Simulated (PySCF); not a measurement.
Intended: H3ClGeTe (SMILES Cl[Te][GeH3]), singlet, at the geometry of the source list (all electrons, no relativity), CASSCF(10,9)/STO-3G run with PySCF.

PySCF was given this input:
```python
from pyscf import gto, scf, mcscf
import numpy

mol = gto.M(
    atom='''
Te   -1.125800   -0.603100    1.493600
Cl   -2.607300   -1.288000   -0.178700
Ge    0.628400    0.303900   -0.073100
H     1.753200   -0.643700   -0.389500
H     0.055000    0.730200   -1.386500
H     1.296600    1.500800    0.534200
''',
    basis='sto-3g',
    charge=0,
    spin=0,
    verbose=4,
)

mf = scf.RHF(mol)
mf.kernel()
mc = mcscf.CASSCF(mf, 9, 10)
mc.fix_spin_(ss=0.0)
mc.max_cycle_macro = 1
mc.kernel()
occ = numpy.linalg.eigvalsh(mc.fcisolver.make_rdm1(mc.ci, mc.ncas, mc.nelecas))[::-1]
ss = mc.fcisolver.spin_square(mc.ci, mc.ncas, mc.nelecas)[0]
print('natural occupations', occ.round(4), ' <S^2>', round(ss, 4))
```

Output, abridged:

```
max_cycle_micro = 4
conv_tol = 1e-07
conv_tol_grad = None
orbital rotation max_stepsize = 0.02
orbital rotation threshold for CI restart = 0.01
augmented hessian ah_max_cycle = 30
augmented hessian ah_conv_tol = 1e-12
augmented hessian ah_linear dependence = 1e-14
augmented hessian ah_level shift = 1e-08
augmented hessian ah_start_tol = 2.5
augmented hessian ah_start_cycle = 3
augmented hessian ah_grad_trust_region = 3
kf_trust_region = 3
kf_interval = 4
ci_response_space = 4
ci_grad_trust_region = 3
with_dep4 0
natorb = False
canonicalization = True
sorting_mo_energy = False
ao2mo_level = 2
internal_rotation = False
******** <class 'pyscf.fci.addons.SpinPenaltyFCISolver'> ********
max. cycles = 50
conv_tol = 1e-08
davidson only = True
linear dependence = 1e-12
level shift = 0.001
max iter space = 12
nroots = 1
pspace_size = 400
spin = None
CASCI E = -9055.30260570931  S^2 = 0.0000000
Set conv_tol_grad to 0.000316228
macro iter   1 ( 21 JK    4 micro), CASSCF E = -9055.30715467466  dE = -4.54896535e-03  S^2 = 0.0000000
               |grad[o]|=0.0176  |grad[c]|=0.0438  |ddm|=0.029  |maxRot[o]|=0.224
1-step CASSCF not converged,   1 macro ( 21 JK   4 micro) steps
CASSCF canonicalization
Density matrix diagonal elements [1.98381417e+00 1.99950592e+00 1.98262992e+00 1.97955271e+00
 1.99385686e+00 3.94467950e-02 1.87767701e-02 1.36799595e-03
 1.04886333e-03]
CASSCF energy = -9055.30715467466
CASCI E = -9055.30715467466  E(CI) = -16.8840658453009  S^2 = 0.0000000
natural occupations [1.9995e+00 1.9989e+00 1.9939e+00 1.9822e+00 1.9656e+00 3.9800e-02
 1.8100e-02 1.3000e-03 6.0000e-04]  <S^2> 0.0
```

### Question
Find the mistake and give the fix.

### Answer
max_cycle_macro is too small. The run doesn't converge: `1-step CASSCF not converged,   1 macro ( 21 JK   4 micro) steps`. Mend: leave the default.
```diff
 mc.fix_spin_(ss=0.0)
-mc.max_cycle_macro = 1
 mc.kernel()
```
The mended run converges to -9055.33979 Eh.
